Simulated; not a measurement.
Relaxed structures of CH₅BOSi, closed shell (PBE0-D4/def2-TZVP; forces vanish, vibrations not checked; lower isomers may exist, and structures with a doubtful reference or unclear bonds are left out; Å). Computed with an electronic-structure code (basis: def2-TZVPP); correlated methods freeze the cores.

(1) Rank them by CCSD(T) energy, lowest first, and give each one's height above the lowest. Links in brackets join atoms within 1.22 times the sum of their covalent radii (1.1 for two metals). (Judge from chemistry; the value comes from the calculation.)
A.
CH₅BOSi ([OH2][B][C][SiH3])
```
9
angstrom
C 0.1642 -0.1047 -0.0301
B -1.0281 0.3109 -0.3525
O -2.3756 0.8357 -0.6306
Si 1.8056 -0.7198 0.3463
H -3.0434 0.5674 0.0186
H -2.4039 1.7955 -0.7625
H 2.3386 -0.1877 1.6374
H 2.8037 -0.3498 -0.7016
H 1.8406 -2.2086 0.4621
```
B.
CH₅BOSi ([CH2][B][O][SiH3])
```
9
angstrom
C -2.0540 0.8949 -0.2739
B -0.8757 0.1827 -0.4291
O 0.2304 -0.4926 -0.5865
Si 1.6532 -0.6928 0.2637
H -2.9120 0.4761 0.2377
H -2.1708 1.8985 -0.6643
H 1.5991 0.1136 1.5052
H 2.7523 -0.2450 -0.6191
H 1.7773 -2.1354 0.5663
```
C.
CH₅BOSi ([CH3][B][O][SiH2])
```
9
angstrom
C -2.2031 0.8949 -0.1115
B -0.8237 0.2654 -0.0535
O 0.2772 -0.2298 0.0097
Si 2.0643 -0.8498 0.5462
H -2.9608 0.1285 -0.2880
H -2.2509 1.6253 -0.9221
H -2.4290 1.4009 0.8302
H 2.6085 -0.3555 -0.7889
H 1.7238 -2.2290 -0.0060
```

The T1 diagnostic stays at or below 0.017.

## Answers

(1) By the calculation: B (0.00 kcal/mol), C (16.68 kcal/mol), A (103.52 kcal/mol). Heights count from the lowest.

For scale, one of the runs: CCSD(T)/def2-TZVPP, 205 basis functions, launched by `dft run in.yaml --threads 2 --pin off --events-out ev --progress --plain --max-ram 4352MiB`. Hardware: 2 CPU threads of an Arm Neoverse V1, shared host. Wall time 84 s; peak host memory 2.6 GiB.
